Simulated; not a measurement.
Input:

Input:
```yaml
crystal:
  periodic: [false, false, false]
  atoms:
    - {symbol: F, position_ang: [-0.00000000, -0.00000000, -1.85692335]}
    - {symbol: S, position_ang: [0.00000000, 0.00000000, 0.00000000]}
    - {symbol: F, position_ang: [0.00000000, 0.00000000, 1.85692335]}
basis:
  gaussian:
    orbitals: STO-3G
total_charge: -1
magnetization: {spin_polarized: true, initial_magnetization: 1}
correlation: {method: ccsd_t, electrons: outside_noble_gas}
```

### Question
Predict the final energy.

### Answer
-588.96389 Eh (CCSD(T)/STO-3G). The basis has 19 functions.

The determinant is spin-contaminated: <S^2> is 0.94 against 0.75 for a pure state.
